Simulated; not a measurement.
`C#C[SiH2]S` and `C#C[SiH2]C#C` differ in one atom or group.

PBE0-D4/def2-TZVP geometries, multiplicity 1. Each molecule was computed in one conformer, which needn't be the lowest.

```csv
property,`C#C[SiH2]S`
LUMO energy (B3LYP/def2-TZVPP) / eV,-0.78
HOMO energy (ωB97M-V/def2-TZVPP) / eV,-9.73
size of the dipole moment (PBE/def2-TZVPP) / D,0.67
size of the dipole moment (B3LYP/def2-TZVPP) / D,0.73
LUMO energy (PBE/def2-TZVPP) / eV,-1.50
HOMO–LUMO gap (B3LYP/def2-TZVPP) / eV,6.50
```

Question: Give the same properties after the change, and the shifts. (An estimate is asked.)

Answer: The calculation gave: 
| property | `C#C[SiH2]C#C` | shift |
| --- | --- | --- |
| LUMO energy (B3LYP/def2-TZVPP) / eV | -0.65 | 0.13 |
| HOMO energy (ωB97M-V/def2-TZVPP) / eV | -10.46 | -0.73 |
| size of the dipole moment (PBE/def2-TZVPP) / D | 0.58 | -0.09 |
| size of the dipole moment (B3LYP/def2-TZVPP) / D | 0.59 | -0.14 |
| LUMO energy (PBE/def2-TZVPP) / eV | -1.41 | 0.09 |
| HOMO–LUMO gap (B3LYP/def2-TZVPP) / eV | 7.36 | 0.86 |

With PBE0 the HOMO falls by 0.71 eV and the LUMO rises by 0.12 eV, so the gap widens by about 0.83 eV. PBE moves the HOMO by -0.74 eV and ωB97M-V by -0.73 eV. The zero-point energy changes by 25.3 kJ/mol with +3 modes. Dipoles are sizes alone; their direction can turn.

B3LYP here is the variant with VWN-RPA as its local correlation; programs differ in this.

Positive LUMOs are unbound, so they and the gaps depend on the basis.

Wall-clock times of runs on species here (8 to 9 atoms): PBE0-D4/def2-TZVPP single point (2 runs), 3.2 to 6 s each; B97M-V/def2-TZVPP single point (2 runs), 12 to 21 s each; PBE0-D4/def2-TZVP relaxation (2 runs), 22 to 41 s each; PBE0-D4/def2-TZVP vibrational analysis (2 runs), 2 to 4.6 min each. They ran on 2 threads of Arm Neoverse V1 (where recorded). Some hosts were shared, so the times are rough. The program was a development build.
